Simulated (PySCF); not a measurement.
Electron correlation in Ta+ (tantalum, charge +1)

[Xe] 4f14 5d2 6s1 7s1, high-spin 5F determinant (an excited configuration). Calculation: PySCF 2.14, in aug-cc-pwCVDZ-PP with ECP60MDF (6s6p5d3f, 70 functions); scalar relativity through the core potential. Frozen: 5s2 5p6; 4 electrons correlated.

| level | correlation energy (mhartree) |
| --- | --- |
| CCSD | -22.24 |
| (T) | -0.46 |
| CCSD(T) | -22.70 |

Diagnostics: T1 = 0.013, D1 = 0.0372, largest double amplitude 0.061.

Problem. Is a single reference adequate?

Solution. Yes, within this model without spin-orbit coupling: T1 lies below 0.03 and no double amplitude reaches 0.07.
